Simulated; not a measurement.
PBE against PBE0 for Ge2H6O2, multiplicity 1. Each level is taken at its own relaxed geometries (where no basis is named, def2-TZVP; DFT functionals carry a dispersion term only where D3 is named).

The structure compared is the lowest at PBE0 among those that both levels reach and that pass the checks made (modes over 15 cm⁻¹, clear bonding, no singlet with degenerate open orbitals and, where defined, T1 under 0.022 for singlets or 0.03 for open shells and <S²> within 0.1 of the pure value). Its geometry at PBE0:

```xyz
10

O      0.6855    -0.6713    -0.0095
Ge    -1.0354    -0.9777     0.2344
O     -1.9850     0.0971    -0.8142
Ge     1.5509     0.8725     0.1700
H     -1.2412    -2.4515    -0.1443
H     -1.4664    -0.5875     1.6534
H     -1.8905    -0.1117    -1.7464
H      0.8926     1.6960     1.2934
H      2.9962     0.4994     0.5279
H      1.4931     1.6343    -1.1645
```
Charge 0, spin multiplicity 1.

| quantity | PBE | PBE0 | PBE − PBE0 |
|---|---|---|---|
| [OH][GeH]([OH])[GeH3] (Cs) above [OH][GeH2][O][GeH3] (C1) (kcal/mol) | -1.0 | 0.5 | -1.5 |
| [OH][GeH2][GeH2][OH] (C2) above [OH][GeH2][O][GeH3] (C1) (kcal/mol) | 5.2 | 6.7 | -1.4 |
| mean Ge–H bond (Å) | 1.548 | 1.536 | +0.011 |
| mean O–Ge bond (Å) | 1.799 | 1.773 | +0.026 |
| mean O–H bond (Å) | 0.972 | 0.960 | +0.012 |
| highest mode (cm⁻¹) | 3727 | 3897 | -169 |
| harmonic zero-point energy (kcal/mol) | 34.66 | 36.07 | -1.41 |

Rows whose sign PBE reverses: [OH][GeH]([OH])[GeH3] (Cs) above [OH][GeH2][O][GeH3] (C1).

Energy differences are electronic, without zero-point terms. The ab initio and DFT runs are restricted. Only some starts were tried; other isomers or loose complexes may lie lower. Modes are matched by rank, not by symmetry. 

PBE0 is itself an approximate functional, so these are differences between two approximations. Differences are taken before rounding.
Bonds are judged by distance (1.2 times the sum of covalent radii, 1.32 for bridging hydrogen, 1.5 where pieces are held stiffly; atoms across a flat four-ring of two O, N, S or halogen bridges, and doubly bridged s-block atoms, are not joined).
